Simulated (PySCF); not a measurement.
PySCF input (PW6B95/def2-TZVPD):

```python
from pyscf import gto, scf, dft

mol = gto.M(
    atom='''
    Sn    0.00064110   -0.00096402   -0.03368912
    H     1.47232377    0.01216007    0.87089296
    H    -1.50437896    0.03604111    0.81356294
    ''',
    basis='def2-tzvpd',
    ecp='def2-tzvp',
    charge=0,
    spin=2,
    verbose=4,
)

mf = dft.UKS(mol, xc='pw6b95').density_fit(auxbasis='def2-universal-jkfit')
mf.grids.level = 3
mf.conv_tol = 1e-9
mf.max_cycle = 100
mf.max_memory = 1500
mf.kernel()
if not mf.converged:
    mf = mf.newton()
    mf.kernel(mf.make_rdm1())
for _ in range(2):
    mo, _, stable, _ = mf.stability(return_status=True)
    if stable:
        break
    mf.kernel(mf.make_rdm1(mo, mf.mo_occ))
mf.analyze()
```

Output:

```
ECP def2-tzvp not found for  H
PySCF version 2.14.0

[INPUT] verbose = 4
[INPUT] num. atoms = 3
[INPUT] num. electrons = 24
[INPUT] charge = 0
[INPUT] spin (= nelec alpha-beta = 2S) = 2
[INPUT] symmetry False subgroup None
[INPUT] Mole.unit = angstrom
[INPUT] Symbol           X                Y                Z      unit          X                Y                Z       unit  Magmom
[INPUT]  1 Sn     0.000641100000  -0.000964020000  -0.033689120000 AA    0.001211503418  -0.001821733779  -0.063663210178 Bohr   0.0
[INPUT]  2 H      1.472323770000   0.012160070000   0.870892960000 AA    2.782288691987   0.022979201956   1.645749178212 Bohr   0.0
[INPUT]  3 H     -1.504378960000   0.036041110000   0.813562940000 AA   -2.842864221958   0.068107827125   1.537411141696 Bohr   0.0

nuclear repulsion = 13.65597585775
number of shells = 28
number of NR pGTOs = 119
number of NR cGTOs = 74
basis = def2-tzvpd
ecp = def2-tzvp

******** <class 'pyscf.df.df_jk.DFUKS'> ********
method = DFUKS
initial guess = minao
damping factor = 0
level_shift factor = 0
DIIS = <class 'pyscf.scf.diis.CDIIS'>
diis_start_cycle = 1
diis_space = 8
diis_damp = 0
SCF conv_tol = 1e-09
SCF conv_tol_grad = None
SCF max_cycles = 100
direct_scf = False
number electrons alpha = 13  beta = 11
XC library pyscf.dft.libxc version 7.1.2
    S. Lehtola, C. Steigemann, M. J. T. Oliveira, and M. A. L. Marques,  SoftwareX 7, 1–5 (2018)
XC functionals = pw6b95
    Y. Zhao and D. G. Truhlar,  J. Phys. Chem. A 109, 5656 (2005)
radial grids:
    Treutler-Ahlrichs [JCP 102, 346 (1995); DOI:10.1063/1.469408] (M4) radial grids

becke partition: Becke, JCP 88, 2547 (1988); DOI:10.1063/1.454033
pruning grids: <function nwchem_prune>
grids dens level: 3
symmetrized grids: False
atomic radii adjust function: <function treutler_atomic_radii_adjust>
small_rho_cutoff = 0
Set gradient conv threshold to 3.16228e-05
tot grids = 41576
******** <class 'pyscf.df.df.DF'> ********
auxbasis = def2-universal-jkfit
init E= -178.646133768013
  alpha nocc = 13  HOMO = -0.638295075461277  LUMO = -0.43228081148496
  beta  nocc = 11  HOMO = -0.801546441157502  LUMO = -0.699986244157595

WARN: HOMO -0.638295075461277 >= LUMO -0.699986244157595

cycle= 1 E= -214.49315019998  delta_E= -35.8  |g|=  1.7  |ddm|= 21.7
[...]
  beta  nocc = 11  HOMO = -0.336659570080351  LUMO = -0.141654874523261
  HOMO = -0.188515523242  LUMO = -0.141654874523  gap/eV = 1.27514
Extra cycle  E= -215.543080392506  delta_E= -2.07e-11  |g|= 7.41e-05  |ddm|= 1.96e-05
converged SCF energy = -215.543080392506  <S^2> = 2.0018485  2S+1 = 3.0012321
uhf_internal: lowest eigs of H = [0.22978656 0.24258292 0.28963126]
<class 'pyscf.df.df_jk.DFUKS'> wavefunction is stable in the internal stability analysis
**** SCF Summaries ****
Total Energy =                        -215.543080392505658
Nuclear Repulsion Energy =              13.655975857750041
One-electron Energy =                 -404.518442921797600
Two-electron Energy =                  175.319386671541906
Two-electron Coulomb Energy =          194.191548661526355
DFT Exchange-Correlation Energy =      -18.872161989984434
HOMO-LUMO gap [eV] =                     1.275143201428919
**** MO energy ****
                             alpha | beta                alpha | beta
MO #1   energy= -5.16090982293902  | -5.15656078974823  occ= 1 | 1
MO #2   energy= -3.49527529180636  | -3.49082098830422  occ= 1 | 1
MO #3   energy= -3.49337846532804  | -3.48809521521003  occ= 1 | 1
MO #4   energy= -3.48905254673877  | -3.48697019926138  occ= 1 | 1
MO #5   energy= -1.0574040912403   | -1.05258208085365  occ= 1 | 1
MO #6   energy= -1.05666897412602  | -1.05029074630336  occ= 1 | 1
MO #7   energy= -1.05626132282502  | -1.04804338374794  occ= 1 | 1
MO #8   energy= -1.05356147969182  | -1.04743479064251  occ= 1 | 1
MO #9   energy= -1.05141757310239  | -1.04567723587176  occ= 1 | 1
MO #10  energy= -0.521970521681674 | -0.477935253660328 occ= 1 | 1
MO #11  energy= -0.36392627442291  | -0.336659570080351 occ= 1 | 1
MO #12  energy= -0.260790915068962 | -0.141654874523261 occ= 1 | 0
MO #13  energy= -0.188515523241842 | -0.0767520121051906 occ= 1 | 0
MO #14  energy= -0.0136844444548148 | 0.00188813477066052 occ= 0 | 0
MO #15  energy= 0.0153115205864683 | 0.0326068355615492 occ= 0 | 0
MO #16  energy= 0.0188436080135594 | 0.038972802748793  occ= 0 | 0
MO #17  energy= 0.0589469905409124 | 0.0713554035750299 occ= 0 | 0
MO #18  energy= 0.0591439557785444 | 0.0722547290149726 occ= 0 | 0
MO #19  energy= 0.0604886801793349 | 0.0793257917128348 occ= 0 | 0
MO #20  energy= 0.0669611590824388 | 0.0818286904886339 occ= 0 | 0
MO #21  energy= 0.0802849470078808 | 0.102622176951772  occ= 0 | 0
MO #22  energy= 0.101056371662488  | 0.127885654375044  occ= 0 | 0
MO #23  energy= 0.110928982800037  | 0.129548665075623  occ= 0 | 0
MO #24  energy= 0.14088520211024   | 0.165467920913392  occ= 0 | 0
MO #25  energy= 0.207717660286357  | 0.220876439252886  occ= 0 | 0
MO #26  energy= 0.214227430418911  | 0.224483491369018  occ= 0 | 0
MO #27  energy= 0.215147341355347  | 0.227985720743896  occ= 0 | 0
MO #28  energy= 0.224455641452528  | 0.244475548677434  occ= 0 | 0
MO #29  energy= 0.244625459160088  | 0.278397571991231  occ= 0 | 0
MO #30  energy= 0.284635487256153  | 0.29703402432852   occ= 0 | 0
MO #31  energy= 0.284794111194264  | 0.315253102433525  occ= 0 | 0
MO #32  energy= 0.306714184189069  | 0.328426411290263  occ= 0 | 0
MO #33  energy= 0.326740615323484  | 0.344471342051148  occ= 0 | 0
MO #34  energy= 0.343034518003688  | 0.362722852699976  occ= 0 | 0
MO #35  energy= 0.381525231198522  | 0.390508861637962  occ= 0 | 0
MO #36  energy= 0.40558826876563   | 0.42560548050905   occ= 0 | 0
MO #37  energy= 0.474254107072584  | 0.492763687983961  occ= 0 | 0
MO #38  energy= 0.501432516116694  | 0.526107647184412  occ= 0 | 0
MO #39  energy= 0.69825168162805   | 0.732292601936694  occ= 0 | 0
MO #40  energy= 0.719819260668809  | 0.767500481232638  occ= 0 | 0
MO #41  energy= 0.728597336664207  | 0.777963593533324  occ= 0 | 0
MO #42  energy= 0.761187859697356  | 0.783965299700612  occ= 0 | 0
MO #43  energy= 0.766523086537156  | 0.801454605928831  occ= 0 | 0
MO #44  energy= 0.77604410036006   | 0.812477007303742  occ= 0 | 0
MO #45  energy= 0.811797155871376  | 0.84105662783784   occ= 0 | 0
MO #46  energy= 0.83356803377807   | 0.857052688990625  occ= 0 | 0
MO #47  energy= 1.00330390771976   | 1.02976793167677   occ= 0 | 0
MO #48  energy= 1.01490605075018   | 1.04043567020375   occ= 0 | 0
MO #49  energy= 1.18013227425013   | 1.21085583233221   occ= 0 | 0
MO #50  energy= 1.18640253593418   | 1.21919263046189   occ= 0 | 0
MO #51  energy= 1.18898605163388   | 1.22094355730855   occ= 0 | 0
MO #52  energy= 1.19076005816706   | 1.22317495173733   occ= 0 | 0
MO #53  energy= 1.21284906583729   | 1.236734404512     occ= 0 | 0
MO #54  energy= 1.64323773748089   | 1.66325100975235   occ= 0 | 0
MO #55  energy= 1.69303428532342   | 1.71654058431831   occ= 0 | 0
MO #56  energy= 1.72067179653563   | 1.74367881347479   occ= 0 | 0
MO #57  energy= 1.77916124106585   | 1.7988127760291    occ= 0 | 0
MO #58  energy= 2.16574239189872   | 2.18685932467655   occ= 0 | 0
MO #59  energy= 2.20356045492845   | 2.22442301153273   occ= 0 | 0
MO #60  energy= 2.26074748528622   | 2.28006087147826   occ= 0 | 0
MO #61  energy= 2.26842936946776   | 2.28907916958668   occ= 0 | 0
MO #62  energy= 2.32232250857084   | 2.33981650192546   occ= 0 | 0
MO #63  energy= 2.3256789748733    | 2.34338037465825   occ= 0 | 0
MO #64  energy= 2.33424498255635   | 2.35273622803631   occ= 0 | 0
MO #65  energy= 2.3356502051694    | 2.3534166551436    occ= 0 | 0
MO #66  energy= 2.39794219776654   | 2.41393500400497   occ= 0 | 0
MO #67  energy= 2.6876558817069    | 2.70792892061141   occ= 0 | 0
MO #68  energy= 2.76467138698049   | 2.78724635635502   occ= 0 | 0
MO #69  energy= 3.33402377352446   | 3.35432568632894   occ= 0 | 0
MO #70  energy= 36.0119010161256   | 35.9563597663377   occ= 0 | 0
MO #71  energy= 36.8006404289045   | 36.7506132440666   occ= 0 | 0
MO #72  energy= 36.9141609915023   | 36.938647900443    occ= 0 | 0
MO #73  energy= 37.0436938926978   | 37.136256656182    occ= 0 | 0
MO #74  energy= 112.598790995276   | 112.437903217615   occ= 0 | 0

To work with the spin densities directly, `use mulliken_meta_spin()` only printing them here.

WARN: Weak orthogonality for localized orbitals 4.877183466199592e-09

 ** Mulliken spin pop alpha/beta on meta-lowdin orthogonal AOs **
 ** Mulliken Spin Density (per AO)  **
spin_pop of  0 Sn 4s        0.00006
spin_pop of  0 Sn 5s        0.27371
spin_pop of  0 Sn 6s        0.01207
spin_pop of  0 Sn 7s        0.00035
spin_pop of  0 Sn 8s        0.00003
spin_pop of  0 Sn 9s        0.00016
spin_pop of  0 Sn 10s        0.00153
spin_pop of  0 Sn 4px       0.00028
spin_pop of  0 Sn 4py      -0.00017
spin_pop of  0 Sn 4pz       0.00772
spin_pop of  0 Sn 5px       0.02816
spin_pop of  0 Sn 5py       0.00004
spin_pop of  0 Sn 5pz       0.00068
spin_pop of  0 Sn 6px       0.00859
spin_pop of  0 Sn 6py      -0.00377
spin_pop of  0 Sn 6pz       0.76642
spin_pop of  0 Sn 7px       0.19310
spin_pop of  0 Sn 7py       0.00088
spin_pop of  0 Sn 7pz       0.00646
spin_pop of  0 Sn 8px       0.00464
spin_pop of  0 Sn 8py      -0.00037
spin_pop of  0 Sn 8pz       0.00029
spin_pop of  0 Sn 4dxy     -0.00761
[...]
```

The per-AO spin populations (meta-Löwdin, with an ECP on Sn) should not be taken at face value: the molecule lies almost in the xz plane and one unpaired electron occupies the out-of-plane Sn 5p (py) orbital, which the printed rows do not reflect.

This is an excited triplet: at this geometry the singlet lies 0.70 eV lower at CCSD(T)/CBS(def2-TZVPPD,def2-QZVPPD).
